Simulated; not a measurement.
The numbers below are computed, except where a source is named.
Polarisability of neutral neon, [Ne], at imaginary frequency. Code: a radial shooting solver on a logarithmic mesh with Libxc functionals. Model: non-relativistic Kohn-Sham, LB94 model potential, spin-polarised, spherical densities, point nucleus. Response by self-consistent Sternheimer equations with the Hartree and adiabatic LDA kernel.

| w (hartree) | alpha1(iw) (bohr^3) | alpha2(iw) (bohr^5) |
|---|---|---|
| 0.00266 | 2.591 | 7.249 |
| 0.0143 | 2.590 | 7.247 |
| 0.0360 | 2.588 | 7.240 |
| 0.0697 | 2.578 | 7.215 |
| 0.118 | 2.555 | 7.153 |
| 0.186 | 2.504 | 7.018 |
| 0.280 | 2.405 | 6.753 |
| 0.413 | 2.231 | 6.281 |
| 0.605 | 1.961 | 5.529 |
| 0.892 | 1.592 | 4.484 |
| 1.35 | 1.159 | 3.244 |
| 2.12 | 0.7259 | 2.000 |
| 3.59 | 0.3661 | 0.9756 |
| 6.94 | 0.1312 | 0.3301 |
| 17.5 | 0.02539 | 0.05875 |

Static values: alpha1 = 2.591 bohr^3 (0.3839 angstrom^3; uncoupled 2.982), alpha2 = 7.249 bohr^5, alpha3 = 40.84 bohr^7. C6 = 6.104, C8 = 85.24, triple-dipole C9 = 11.12 atomic units. One-pole (London) frequency 4 C6 / (3 alpha1^2) = 1.212 hartree, against 0.782 for minus the highest occupied eigenvalue. Recommended static value: 2.6611 bohr^3 (Schwerdtfeger and Nagle, 2023 table).

Time and hardware: the run behind this needed 0.54 s on one thread (processor not recorded).
